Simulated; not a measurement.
The input (input.yaml):

```yaml
crystal:
  periodic: [false, false, false]
  atoms:
    - { symbol: Ga, position_ang: [0.045176, -0.558716, -0.561907] }
    - { symbol: Cl, position_ang: [0.007773, -0.041892, 2.833294] }
    - { symbol: Cl, position_ang: [1.865892, 0.430269, -0.987525] }
    - { symbol: Cl, position_ang: [-1.833782, 0.185185, -1.227892] }
    - { symbol: O, position_ang: [0.118019, -2.137789, 0.275597] }
    - { symbol: H, position_ang: [-0.73082, -2.598294, 0.267004] }
    - { symbol: H, position_ang: [0.218442, -1.241763, 2.287928] }
basis:
  gaussian: { orbitals: def2-SVP }
hamiltonian:
  xc: pbe0
  dispersion: d4
relax:
  f_tol: 0.03
  max_steps: 50
output:
  orbitals: {}
```

Run as:

```bash
$ dft run input.yaml --threads 2 --pin off --max-ram 3072MiB --backend cpu --events-out ev --progress --plain --runs-dir out
```

Hardware: 2 threads of Arm Neoverse V2, on a shared host.

Q: Roughly how long does this run take, and how much memory?

A: 49 s, with a peak of 0.3 GiB, for 16 ionic steps.
